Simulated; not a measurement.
Reactions of `[SiH3][SiH2][NH][GeH3]`.

Gas-phase electronic energies from the program, PBE0-D4/def2-TZVP geometries. CCSD(T)/CBS is the MP2 limit (def2-TZVPP, def2-QZVPP) plus CCSD(T) − MP2 in def2-TZVPP, frozen cores. This one scheme is used for every species. Functionals use def2-TZVPP. For Br, Ga, Ge, Mg outer-core shells are correlated without core-valence functions, which leaves a few kJ/mol of doubt a bond. Scalar relativity is left out up to krypton. Each species was taken in one conformer, which may not be the lowest.

| reaction | CCSD(T)/CBS(def2) (kJ/mol) |
| --- | --- |
| `[SiH3][SiH2][NH][GeH3]` + `[OH][Mg][F]` → `[F][Mg][O][SiH3]` + `[SiH3][NH][GeH3]` | ? |
| `[SiH3][SiH2][NH][GeH3]` + `C#CO` → `C#CO[SiH3]` + `[SiH3][NH][GeH3]` | -92 |
| `[SiH3][SiH2][NH][GeH3]` + `[OH][Ga]([OH])[Br]` → `[OH][Ga]([Br])[O][SiH3]` + `[SiH3][NH][GeH3]` | -101 |
| `[SiH3][SiH2][NH][GeH3]` + `N[SiH3]` → `[SiH3][NH][GeH3]` + `N[SiH2][SiH3]` | 1 |
| `[SiH3][SiH2][NH][GeH3]` + `CC=N` → `C/C=[N]\[GeH3]` + `N[SiH2][SiH3]` | ? |
| `[SiH3][SiH2][NH][GeH3]` + `O=C(O)O` → `O=C(O)O[SiH2][SiH3]` + `[NH2][GeH3]` | -28 |
| `[SiH3][SiH2][NH][GeH3]` + H–F → `F[SiH2][SiH3]` + `[NH2][GeH3]` | -65 |

**Question.** Fill in the missing values. (Estimate.)

**Answer.** The program gave: `[SiH3][SiH2][NH][GeH3]` + `[OH][Mg][F]` → `[F][Mg][O][SiH3]` + `[SiH3][NH][GeH3]`: -123.6 kJ/mol; `[SiH3][SiH2][NH][GeH3]` + `CC=N` → `C/C=[N]\[GeH3]` + `N[SiH2][SiH3]`: +18.9 kJ/mol.

Largest T1 diagnostic: 0.015, for `O=C(O)O[SiH2][SiH3]`.

Wall times of runs on species here (2 to 13 atoms): PBE0-D4/def2-TZVPP single point (17 runs), 0.15 to 8.5 s each on 2 to 4 threads, plus one NVIDIA H100 GPU for one of the runs; PBE0-D4/def2-TZVP vibrational analysis (14 runs), 1.2 s to 2.2 min each on 2 to 4 threads, plus one NVIDIA H100 GPU for one of the runs. They ran on various AMD EPYC and Arm Neoverse processors (where recorded). Some hosts and some GPUs were shared, so the times are rough. The program was a development build.
